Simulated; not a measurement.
Al(OH)3(PH3) (AlH6O3P), SMILES P.[Al]([OH])([OH])[OH] (of its parts, which are bonded in the computed structure), neutral, multiplicity 1.

Geometry optimised at PBE0-D3(BJ)/def2-SVP. The structure was generated by enumeration; whether it is a known compound was not checked. The values are those of a single conformer.

Two levels are set side by side: PBE/def2-SVPD and CAM-B3LYP/def2-SVPD. Energy differences of separate SCF runs at the same geometry; the states with an electron removed or added have multiplicity 2 and 2. Differences are taken from unrounded values.

```
quantity                           CAM-B3LYP
---------------------------------  ---------
vertical ionisation energy (eV)        10.31
vertical singlet–triplet gap (eV)       6.64
```

Task: What does PBE give, and how far is it from CAM-B3LYP? (Estimate from the structure and the level; the computed values follow.)

Result: 
```csv
quantity,PBE,PBE minus CAM-B3LYP
vertical ionisation energy (eV),9.35,-0.96
vertical singlet–triplet gap (eV),5.73,-0.91
```
